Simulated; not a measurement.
Four-centre ligand exchange

Start structure (Si2NH9O, singlet), relaxed at PBE0-D4/def2-TZVP:

| atom | x (Å) | y (Å) | z (Å) |
| --- | --- | --- | --- |
| Si1 | -1.0696 | 0.3261 | 0.6443 |
| Si2 | 0.1599 | -1.6724 | 0.6028 |
| H3 | -2.2059 | 0.2878 | -0.3167 |
| H4 | -1.6581 | 0.5142 | 2.0054 |
| N5 | -0.0662 | 1.6671 | 0.1364 |
| H6 | 1.0480 | -0.0644 | -2.5846 |
| O7 | 1.4534 | 0.1063 | -1.7323 |
| H8 | 1.5726 | -1.4248 | 0.9903 |
| H9 | -0.4474 | -2.5742 | 1.6253 |
| H10 | 0.0865 | -2.3550 | -0.7114 |
| H11 | -0.5404 | 2.5413 | -0.0437 |
| H12 | 0.7561 | 1.8499 | 0.6962 |
| H13 | 0.9110 | 0.7980 | -1.3122 |

The step: Si₂NH₇ ([NH2][SiH2][SiH3]) + H₂O → SiNH₅O ([NH2][SiH2][OH]) + SiH₄; bonds formed: Si1–O7, Si2–H6; bonds broken: Si1–Si2, H6–O7. Basis: def2-TZVPP and def2-QZVPP; cores frozen in the correlated methods. Extrapolation: Hartree–Fock as exp(−7.88 √X), correlation as X^−2.97. Energies below are by CCSD(T) at an estimated basis limit (MP2 extrapolated from triple and quadruple zeta, plus CCSD(T) − MP2 in triple zeta).

(1) What are the electronic barrier and the energy of the step, from the start structure to the end structure? (Judge from chemistry; the value comes from the calculation.)

No T1 diagnostic of these runs exceeds 0.013.

Results:

(1) The calculation gives: Barrier 41.24 kcal/mol; step energy -22.51 kcal/mol (downhill); reverse barrier, their difference, 63.76 kcal/mol. Barrier and step energy count from the start structure, the reverse barrier from the end structure.

The saddle point: One imaginary mode of 756i cm⁻¹.
```csv
pair,start (Å),saddle (Å),end (Å)
Si1–O7,3.47,1.87,1.65
Si2–H6,3.68,2.04,1.48
Si1–Si2,2.35,2.77,4.00
H6–O7,0.96,1.10,3.29
```

Zero-point energy (harmonic, PBE0-D4): ZPE is 58.16 kcal/mol at the start and 55.74 kcal/mol at the saddle, so the barrier goes from 41.24 to 38.83 kcal/mol.

Labels in which every atom is bracketed show which atoms are joined, not bond orders.

For scale, one of the runs: CCSD(T)/def2-TZVPP, 272 basis functions, launched by `dft run in.yaml --threads 8 --pin off --events-out ev --progress --plain --max-ram 19148MiB`. Hardware: 8 CPU threads of an Arm Neoverse V2, shared host. Wall time 91 s; peak host memory 6.9 GiB.
